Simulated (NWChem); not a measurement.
Al₂H₂O₂F₄; SMILES of its parts [OH][Al]([F])[F].[OH][Al]([F])[F]

```xyz
10

Al     0.0000     1.4024     0.0000
Al     0.0000    -1.4024     0.0000
O     -0.1187     0.0000     1.2031
H     -0.5801     0.0000     2.0576
F      1.4329     2.2596     0.0640
F     -1.4329     2.2596    -0.0640
O      0.1187     0.0000    -1.2031
H      0.5801     0.0000    -2.0576
F      1.4329    -2.2596     0.0640
F     -1.4329    -2.2596    -0.0640
```
Atoms are numbered in this order, from 1.

Computed with NWChem. Medium grid unless said otherwise, to which SCAN and Minnesota functionals are sensitive. Geometry: optimised at PBE-D3(BJ)/def2-SVP. Hybrids' shares of exact exchange are those that their runs print; pure functionals count as 0. The functionals differ in more than this share.

```csv
row,share of exact exchange,highest occupied level (eV)
PBE/def2-SVP,0.00,-8.58
RPBE/def2-SVP,0.00,-8.51
TPSSh/def2-SVP,0.10,-9.58
B3LYP/def2-SVP,0.20,-10.34
B97-2/def2-SVP,0.21,-10.41
PW6B95/def2-SVP,0.28,-10.92
MPW1K/def2-SVP,0.43,-12.34
M06-2X/def2-SVP,0.54,withheld
```

Task: Fit a straight line of the last column on the one before it, predict the withheld value, and compare with the run.

Result: 
1. Means of the 7 shown rows: x = 0.174, y = -10.097. Slope Σ(x − x̄)(y − ȳ)/Σ(x − x̄)² = -1.257/0.1448 = -8.685; intercept -8.583.
2. The shown rows scatter about the line by 0.067 (root mean square); the largest residual is -0.13, at TPSSh/def2-SVP.
3. At x = 0.54 (M06-2X/def2-SVP; beyond the shown range) the line gives -13.27.
4. The run gives -12.77, +0.50 from the line, 7.4 times the scatter.
